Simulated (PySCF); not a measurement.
Mapped SMILES: `[CH2:1]=[CH:2][SiH2:3][CH2:4][Cl:5]` (H(Xn): hydrogen on atom n). Ha(C1) is cis to Si3; Hb(C1) is trans to Si3.

Geometry: PBE0-D3(BJ)/def2-SVP; GIAO absolute shieldings from PySCF, gas phase, non-relativistic, averaged over equivalent atoms.

At PBE0/pcSseg-0 (67 basis functions, 4.7 s wall time on 1 thread of an Arm Neoverse V2, shared host):
| atoms | σ (ppm) |
| --- | --- |
| C1 | 40.4 |
| C2 | 55.3 |
| C4 | 163.8 |
| Si3 | 406.5 |
| Cl5 | 946.2 |
| Hb(C1) | 26.14 |
| H(C2) | 26.31 |
| Ha(C1) | 26.38 |
| H(Si3) | 28.05 |
| H(C4) | 30.46 |

Estimate the result of repeating the calculation with PBE0/def2-SVP.

Answers


```csv
atoms,σ at PBE0/def2-SVP,change
C1,56.0,+15.6
C2,64.1,+8.8
C4,165.0,+1.2
Si3,445.9,+39.4
Cl5,956.2,+10.0
Hb(C1),25.07,-1.07
H(C2),24.82,-1.49
Ha(C1),25.21,-1.17
H(Si3),26.95,-1.10
H(C4),28.72,-1.74
```

The largest change is at Si3 (silicon bonded to 2 C, 2 H). Cost: 113 basis functions, 8 s wall time on 1 thread of an Arm Neoverse V2, shared host. The order of the carbon signals is the same at both levels.

Carbons that carry Cl, above all several Cl atoms, come out too deshielded, partly because spin–orbit coupling is missing.
